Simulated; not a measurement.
Stepwise reaction of `CC[SiH](F)F` with hydrogen, as a gas-phase model of exchange steps in deposition or etching. ΔE in kJ/mol; ΔG adds harmonic PBE0-D4 terms to CCSD(T)/CBS, at 1 bar.

Calculated with an electronic-structure code (gas phase, PBE0-D4/def2-TZVP geometries, no zero-point term in ΔE). CCSD(T)/CBS is the MP2 limit (def2-TZVPP, def2-QZVPP) plus CCSD(T) − MP2 in def2-TZVPP, frozen cores. This one scheme is used for every species. Functionals use def2-TZVPP. B3LYP here is the variant with VWN-RPA as its local correlation; programs differ in this. Each species was taken in one conformer, which may not be the lowest.

```
step                                reaction  PBE-D4  B3LYP-D4  ωB97M-V  CCSD(T)/CBS  ΔG(600 K)
   1  `CC[SiH](F)F` + H₂ → `CC[SiH2]F` + H–F   132.4     140.6    141.2        137.4      133.7
   2     `CC[SiH2]F` + H₂ → `CC[SiH3]` + H–F   109.4     119.0    119.2        115.8      112.3
```

(1) By hand: ΔE of the 2 steps together at CCSD(T)/CBS.

## Answers

(1) (137.4) + (115.8) = 253.2 kJ/mol, or 126.6 kJ/mol a step.

In ΔE each step is lower than the one before. All are uphill at CCSD(T)/CBS. ΔG lies between 112.3 and 133.7 kJ/mol a step. PBE-D4 differs from CCSD(T)/CBS by -6.4 to -5.0 kJ/mol a step. Only this route is followed, and other bonds may react first. Isolated molecules leave out the surface, adducts and barriers. Largest T1 diagnostic: 0.011.

Wall times of runs on species here (2 to 11 atoms): CCSD(T)/def2-QZVPP single point (3 runs), 0.15 to 43 s each on 2 threads, plus one NVIDIA H100 GPU for one of the runs; PBE0-D4/def2-TZVP vibrational analysis (5 runs), 0.15 s to 2.6 min each on 2 to 4 threads, plus one NVIDIA H100 GPU for one of the runs. They ran on AMD EPYC 7R13 or Arm Neoverse V1 (where recorded). Some hosts and some GPUs were shared with other jobs. The program was a development build.
